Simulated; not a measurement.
MCp2(CN)2 with several metals: PBE-D4/def2-TZVP single points on relaxed structures, gas phase. Core potentials for Hf, Zr, no spin–orbit coupling. Sets without diffuse functions give affinities that are too small. Names give formal oxidation states. The structures are stationary points that may keep the symmetry of their start. Remarks come from the PBE and PBE0 runs and from stability tests at other levels; not every state was tested. A HOMO above zero means that the electron is unbound at that level and held by the basis, or that self-interaction error raises the level; the energy of removing that electron tells which.

```tsv
species	atoms	state	geometry	HOMO (eV)	LUMO (eV)	gap (eV)	vertical IE (eV)	vertical EA (eV)	vertical triplet (eV)	point group (within 0.1 Å)	remarks
HfCp2(CN)2 (C12H10HfN2)	25	singlet	PBE-D4/def2-SVP	-6.76	-3.59	3.17	8.93	1.47	3.15	–	HOMO above zero (-1 doublet)
ZrCp2(CN)2 (C12H10N2Zr)	25	singlet	PBE-D4/def2-SVP	-6.80	-3.76	3.04	8.97	1.64	3.02	–	HOMO above zero (-1 doublet)
TiCp2(CN)2 (C12H10N2Ti)	25	singlet	PBE-D4/def2-SVP	-6.59	-4.30	2.29	8.81	2.05	2.29	–	HOMO above zero (-1 doublet)
```

The gap (eV) runs from 2.29 (TiCp2(CN)2) to 3.17 (HfCp2(CN)2). The vertical IE (eV) runs from 8.81 (TiCp2(CN)2) to 8.97 (ZrCp2(CN)2). The vertical EA (eV) runs from 1.47 (HfCp2(CN)2) to 2.05 (TiCp2(CN)2). The vertical triplet (eV) runs from 2.29 (TiCp2(CN)2) to 3.15 (HfCp2(CN)2).

Time and hardware: 18 of the runs behind this (inputs of 25 atoms) needed 2.6 to 71 s of wall time each (median 7.8 s), on one NVIDIA H100 GPU, with 2 threads of AMD EPYC 7R13. For example: PBE-D4/def2-TZVP single point (12 runs), 3.5 to 17 s each; PBE-D4/def2-SVP relaxation (3 runs), 13 to 71 s each. The times give a sense of scale, and aren't a controlled comparison. The hosts and some GPUs were shared, so the times are rough. The program was a development build.
